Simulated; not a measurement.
Reactions of C2H5ClZn (`C[CH](Cl)[ZnH]`).

Gas-phase electronic energies from the program, PBE0-D4/def2-TZVP geometries. CCSD(T)/CBS is the MP2 limit (def2-TZVPP, def2-QZVPP) plus CCSD(T) − MP2 in def2-TZVPP, frozen cores. This one scheme is used for every species. Functionals use def2-TZVPP. Triplets are unrestricted, without spin–orbit coupling. def2 core potentials past Kr. For Sn outer-core shells are correlated without core-valence functions, which leaves a few kJ/mol of doubt a bond. Scalar relativity is left out up to krypton. One conformer a species, not always the lowest. Close contacts that the SMILES don't draw, and that count in the energies: Cl···B 2.30 Å in `CBC(C)Cl`.

```json
{"reaction": "`C[CH](Cl)[ZnH]` + `[F][SnH]([SH])[Cl]` → `C[S][SnH]([F])[Cl]` + `Cl[CH2][ZnH]`", "HF/CBS(def2) (kJ/mol)": "10", "MP2/CBS(def2) (kJ/mol)": "9", "CCSD/CBS(def2) (kJ/mol)": "10", "ωB97X-V (kJ/mol)": "10"}
{"reaction": "`C[CH](Cl)[ZnH]` + `COCN` → `NC[O][ZnH]` + `CC(C)Cl`", "HF/CBS(def2) (kJ/mol)": "-128", "MP2/CBS(def2) (kJ/mol)": "-134", "CCSD/CBS(def2) (kJ/mol)": "-129", "ωB97X-V (kJ/mol)": "-123"}
{"reaction": "`C[CH](Cl)[ZnH]` + `[SiH3]Cl` → `Cl[SiH2][ZnH]` + `CCCl`", "HF/CBS(def2) (kJ/mol)": "-55", "MP2/CBS(def2) (kJ/mol)": "-37", "CCSD/CBS(def2) (kJ/mol)": "-46", "ωB97X-V (kJ/mol)": "-48"}
{"reaction": "`C[CH](Cl)[ZnH]` + `C=C=CO` → `C=C=[CH][ZnH]` + `CC(O)Cl`", "HF/CBS(def2) (kJ/mol)": "-69", "MP2/CBS(def2) (kJ/mol)": "-63", "CCSD/CBS(def2) (kJ/mol)": "-58", "ωB97X-V (kJ/mol)": "-60"}
{"reaction": "`C[CH](Cl)[ZnH]` + `BNC` → `B[N](C)[ZnH]` + `CCCl`", "HF/CBS(def2) (kJ/mol)": "-53", "MP2/CBS(def2) (kJ/mol)": "-49", "CCSD/CBS(def2) (kJ/mol)": "-47", "ωB97X-V (kJ/mol)": "-46"}
{"reaction": "`C[CH](Cl)[ZnH]` + H₂ → `Cl[CH2][ZnH]` + CH₄", "HF/CBS(def2) (kJ/mol)": "-90", "MP2/CBS(def2) (kJ/mol)": "-62", "CCSD/CBS(def2) (kJ/mol)": "-71", "ωB97X-V (kJ/mol)": "-69"}
{"reaction": "`C[CH](Cl)[ZnH]` → `[CH2]` (triplet) + `Cl[CH2][ZnH]`", "HF/CBS(def2) (kJ/mol)": "285", "MP2/CBS(def2) (kJ/mol)": "451", "CCSD/CBS(def2) (kJ/mol)": "425", "ωB97X-V (kJ/mol)": "446"}
{"reaction": "`C[CH](Cl)[ZnH]` + `C=C(C)F` → `C/C(F)=[CH]\\[ZnH]` + `CCCl`", "HF/CBS(def2) (kJ/mol)": "-30", "MP2/CBS(def2) (kJ/mol)": "-29", "CCSD/CBS(def2) (kJ/mol)": "-26", "ωB97X-V (kJ/mol)": "-28"}
{"reaction": "`C[CH](Cl)[ZnH]` + `BC` → `CBC(C)Cl` + `[ZnH2]`", "HF/CBS(def2) (kJ/mol)": "-27", "MP2/CBS(def2) (kJ/mol)": "-33", "CCSD/CBS(def2) (kJ/mol)": "-32", "ωB97X-V (kJ/mol)": "-38"}
{"reaction": "`C[CH](Cl)[ZnH]` + `C#CC=C` → `C#[C][ZnH]` + `C=CC(C)Cl`", "HF/CBS(def2) (kJ/mol)": "-72", "MP2/CBS(def2) (kJ/mol)": "-60", "CCSD/CBS(def2) (kJ/mol)": "-61", "ωB97X-V (kJ/mol)": "-63"}
```

**Question.** Give the CCSD(T)/CBS values in the same order. (An estimate is asked.)

**Answer.** Computed: 10, -128, -44, -58, -47, -66, 437, -26, -35, -60 kJ/mol.

Largest T1 diagnostic: 0.016, for `[ZnH2]`.

Wall-clock times of runs on species here (2 to 13 atoms): PBE0-D4/def2-TZVPP single point (26 runs), 0.05 to 5.5 s each on 2 to 4 threads; CCSD(T)/def2-QZVPP single point (6 runs), 0.15 to 47 s each on 2 threads, plus one NVIDIA H100 GPU for 2 of the runs; wB97X-V/def2-TZVPP single point (26 runs), 0.15 to 15 s each on 2 to 4 threads; PBE0-D4/def2-TZVP relaxation (26 runs), 0.15 to 61 s each on 2 to 4 threads; MP2/def2-QZVPP single point (11 runs), 4.6 to 48 s each on 2 to 4 threads; PBE0-D4/def2-TZVP vibrational analysis (19 runs), 0.15 s to 3.4 min each on 2 to 4 threads. They ran on various AMD EPYC, Arm Neoverse and Intel Xeon processors (where recorded). Some hosts and some GPUs were shared, and the program was a development build.
